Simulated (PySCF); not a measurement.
# How the method moves the HOMO and LUMO of `C#CC[SiH3]`

Species: C₃H₆Si.
Numbering: `[CH:1]#[C:2][CH2:3][SiH3:4]` (hydrogens: H5 on C1; H6, H7 on C3; H8, H9, H10 on Si4)

Geometry (PBE0-D3(BJ)/def2-SVP, Å), atoms numbered from 1 in this order:
```xyz
10
C3H6Si angstrom
C      2.1708   -0.2713   -0.0817
C      1.0852    0.2585    0.0167
C     -0.2368    0.8440    0.1228
Si    -1.6056   -0.4394   -0.1847
H      3.1378   -0.7302   -0.1663
H     -0.3894    1.2827    1.1238
H     -0.3591    1.6648   -0.6046
H     -2.9364    0.2305   -0.0595
H     -1.4664   -1.0080   -1.5569
H     -1.5076   -1.5343    0.8239
```

Basis pcSseg-2 throughout (PySCF), one geometry. Isolated species at its PBE0-D3(BJ)/def2-SVP geometry, gas phase.

Q: How do the orbital energies, the gap and the dipole change with the method?

A: 
| method | kind | HOMO (eV) | LUMO (eV) | gap (eV) | μ (D) | SCF cycles |
| --- | --- | --- | --- | --- | --- | --- |
| BLYP | GGA | -6.17 | -0.46 | 5.70 | 0.71 | 14 |
| B97-D | GGA | -6.27 | -0.40 | 5.87 | 0.71 | 14 |
| OPBE | GGA | -6.29 | -0.40 | 5.90 | 0.73 | 15 |
| KT2 | GGA | -6.32 | -0.60 | 5.72 | 0.70 | 15 |
| PBE | GGA | -6.32 | -0.54 | 5.78 | 0.72 | 14 |
| KT3 | GGA | -6.33 | -0.63 | 5.70 | 0.69 | 15 |
| BP86 | GGA | -6.41 | -0.49 | 5.92 | 0.72 | 14 |
| LDA | LDA | -6.48 | -0.71 | 5.77 | 0.75 | 14 |
| B97-2 | global hybrid | -7.23 | 0.24 | 7.47 | 0.70 | 14 |
| B3LYP | global hybrid | -7.26 | -0.04 | 7.22 | 0.70 | 14 |
| PBE0 | global hybrid | -7.48 | 0.21 | 7.69 | 0.71 | 12 |
| mPW1PW91 | global hybrid | -7.50 | 0.20 | 7.70 | 0.70 | 12 |
| BHandHLYP | global hybrid | -8.51 | 0.83 | 9.34 | 0.69 | 12 |
| CAM-B3LYP | range-separated hybrid | -8.81 | 0.99 | 9.80 | 0.70 | 12 |
| wB97X-D | range-separated hybrid | -9.32 | 1.89 | 11.21 | 0.71 | 12 |
| HF | Hartree–Fock | -10.10 | 2.52 | 12.62 | 0.67 | 11 |
| LC-wPBE | range-separated hybrid | -10.20 | 2.12 | 12.32 | 0.69 | 12 |

The HOMO spans 4.03 eV, from BLYP down to LC-wPBE, and the gap runs from 5.70 eV (KT3) to 12.62 eV (HF). Over the methods BLYP (0 %), B97-D (0 %), OPBE (0 %), KT2 (0 %), PBE (0 %), KT3 (0 %), BP86 (0 %), LDA (0 %), B97-2 (21 %), B3LYP (20 %), PBE0 (25 %), mPW1PW91 (25 %), BHandHLYP (50 %), HF (100 %), a straight line through the gap against the share of exact exchange rises by 0.69 eV for each 10 % (correlation coefficient 0.998). The dipole ranges from 0.67 D (HF) to 0.75 D (LDA). This basis has no diffuse functions.

Run times: 17 timed runs behind this (inputs of 10 atoms) took 20 to 52 s of wall time each (median 42 s), on one thread of Arm Neoverse N1. Among them: HF/pcSseg-2 NMR shielding, 20 s; BHandHLYP/pcSseg-2 NMR shielding, 34 s; LDA/pcSseg-2 NMR shielding, 35 s; BLYP/pcSseg-2 NMR shielding, 43 s; KT2/pcSseg-2 NMR shielding, 44 s; LC-wPBE/pcSseg-2 NMR shielding, 52 s. This isn't a like-for-like benchmark. The hosts were shared with other jobs.
